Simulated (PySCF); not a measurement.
## Run times: polonium in even-tempered 18s14p8d4f4g

Measured wall times of calculations with PySCF 2.14 in an uncontracted even-tempered set (18 s from 6.1 bohr⁻², ratio 2.5; 14 p from 8 bohr⁻², ratio 2.5; 8 d from 14 bohr⁻², ratio 2.5; 4 f from 42 bohr⁻², ratio 2.7; 4 g from 62 bohr⁻², ratio 2.7), with the spin-free X2C one-electron Hamiltonian (Gaussian nucleus), run from one Python driver. Hardware: 2 threads of Neoverse-V2 on a shared host, 2.6 GiB allowed. The two-electron integrals over 164 functions were computed once and kept in memory (1.4 CPU seconds with the set-up); the times below exclude them. Kohn-Sham runs start from converged Hartree-Fock orbitals.

Launch command (the driver calls PySCF for each step listed in the task file):

```bash
OMP_NUM_THREADS=2 python atomrun2.py TASK.json OUT
```

```tsv
species	step	iterations	wall time (s)
Po⁴⁸⁺ [Kr]	UHF with spin-orbit constants	1	9.5
Po⁴⁸⁺ [Kr]	LDA	5	1
Po⁴⁸⁺ [Kr]	PBE	4	1.1
Po⁴⁸⁺ [Kr]	PBE0	3	2.3
Po⁴⁸⁺ [Kr]	r2SCAN	4	2.8
Po⁴⁸⁺ [Kr]	M06	4	4.5
Po⁴⁸⁺ [Kr]	PW91	4	1.1
Po⁴⁸⁺ [Kr]	MP2 (26 electrons)		4
Po⁴⁹⁺ [Ar] 3d10 4s2 4p5	UHF with spin-orbit constants	4	9.9
Po⁴⁹⁺ [Ar] 3d10 4s2 4p5	LDA	5	1
Po⁴⁹⁺ [Ar] 3d10 4s2 4p5	PBE	4	1.1
Po⁴⁹⁺ [Ar] 3d10 4s2 4p5	PBE0	4	2.8
Po⁴⁹⁺ [Ar] 3d10 4s2 4p5	r2SCAN	5	3.3
Po⁴⁹⁺ [Ar] 3d10 4s2 4p5	M06	5	5.4
Po⁴⁹⁺ [Ar] 3d10 4s2 4p5	PW91	4	1.1
Po⁴⁹⁺ [Ar] 3d10 4s2 4p5	MP2 (25 electrons)		3.8
```

Peak memory of the process: 1.1 GiB. Times on a shared host vary from run to run.
